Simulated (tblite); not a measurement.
Compound: C5H12O2SSi.
Z-matrix (Å and degrees, GFN2-xTB geometry), rows numbered from 1:
```
C 
O   1  1.4036
C   2  1.3940  1  112.91
C   3  1.5320  2  114.07  1   159.84
C   4  1.5137  3  116.08  2   131.43
O   5  1.4085  4  112.57  3   -60.03
Si  3  1.8898  2  117.79  1    85.10
S   7  2.1294  3  119.38  4   103.75
C   8  1.8233  7  100.05  3  -142.17
H   1  1.0961  2  111.33  3    62.54
H   1  1.0879  2  106.83  3  -177.80
H   1  1.0984  2  110.50  3   -58.26
H   3  1.0899  2  113.28  1   -64.48
H   4  1.0859  3  111.71  7   111.31
H   5  1.0935  4  110.68  3    57.46
H   5  1.1017  4  109.59  3   176.97
H   6  0.9641  5  108.55  4   -46.39
H   7  1.4493  3  120.49  4  -101.14
H   9  1.0850  8  109.55  7   -59.99
H   9  1.0849  8  106.55  7  -178.86
H   9  1.0847  8  109.72  7    61.87
```

Computed with GFN2-xTB (tblite): harmonic, unscaled wavenumbers at the GFN2-xTB geometry, gas phase. The method is semi-empirical: single wavenumbers can be off by several per cent or more. Modes of hydrogen on silicon can be 10 to 20 % off. One conformer, not necessarily the lowest.

Harmonic wavenumbers (cm⁻¹): 28.6, 64.6, 69.7, 78.3, 106.7, 126.8, 140.2, 169.8, 201.6, 208.8, 274.8, 304.4, 340.4, 428.6, 445.0, 485.9, 527.0, 596.4, 712.8, 717.7, 776.3, 879.4, 942.1, 946.9, 955.9, 990.3, 1026.0, 1049.0, 1085.9, 1108.4, 1131.0, 1136.4, 1151.0, 1194.4, 1259.1, 1296.5, 1318.7, 1326.7, 1351.2, 1402.8, 1450.3, 1457.5, 1462.8, 1479.4, 1487.6, 2364.0, 2848.8, 2884.0, 2922.6, 2934.2, 2966.9, 3013.8, 3029.2, 3037.2, 3044.4, 3060.7, 3540.5.

A = 1350, B = 773.5, C = 547.6 MHz; mass 164.033 u (most abundant isotopes); point group C1, symmetry number 1.

Problem. Zero-point energy?

Solution. ½Σν̃ = 35670 cm⁻¹ = 101.99 kcal/mol.

Problem. Give the ideal-gas entropy at 298.15 K and 1 bar in the rigid-rotor, harmonic-oscillator model (classical rotation).

Solution. Translation 41.22, rotation 30.71, vibration 43.76: S = 115.7 cal/(mol K).

Problem. And Cp and H(298.15 K) − H(0)?

Solution. Cp = 46.40 cal/(mol K), of which vibrations give 38.45 (their classical limit is 57 R = 113.3); H(298.15 K) − H(0) = 8.80 kcal/mol without the zero-point energy, 6.43 from vibrations.

Problem. Blend soft modes into free rotors: weight 1/[1 + (100 cm⁻¹/ν̃)⁴] for the oscillator and the rest for a rotor with moment μB/(μ + B), μ = h/(8π²ν), B = 10⁻⁴⁴ kg m². What vibrational entropy results?

Solution. 39.31 cal/(mol K) in place of 43.76, which changes −T·S at 298.15 K by +1.32 kcal/mol.

Problem. How do the functions run with temperature in this model?

Solution. 
```tsv
T (K)	S (cal/(mol K))	Cp (cal/(mol K))	H − H(0) (kcal/mol)	G − H(0) (kcal/mol)	ln q(vib)
150	89.7	31.0	3.07	-10.39	5.40
250	108.0	41.3	6.69	-20.31	9.38
400	130.8	56.8	14.06	-38.26	14.76
600	157.1	72.9	27.13	-67.11	21.29
900	189.8	88.4	51.53	-119.32	30.10
```

q(vib) and H(0) count from the zero-point level.

Problem. What must be added to the electronic energy to get the Gibbs energy at 298.15 K and 1 bar?

Solution. ZPE + [H(298.15 K) − H(0)] − T·S = 101.99 + 8.80 − 34.49 = 76.30 kcal/mol.

Problem. Which modes carry the vibrational entropy at 298.15 K?

Solution. 28.6 cm⁻¹: 5.92; 64.6 cm⁻¹: 4.31; 69.7 cm⁻¹: 4.16; 78.3 cm⁻¹: 3.93; 106.7 cm⁻¹: 3.33; 126.8 cm⁻¹: 2.99 cal/(mol K); the other 51 give 19.10 together.

Hindered rotation and anharmonicity are outside this model. Other conformers, if any are populated, would add a mixing term that is left out. The structure is chiral; the term R ln 2 for an equal mix with its mirror image is left out.

Run time: the GFN2-xTB harmonic vibrations run behind this (21 atoms in its input) took 2.2 s of wall time on one thread of Intel Xeon at 2.5 GHz. The host was shared, so the time is rough.
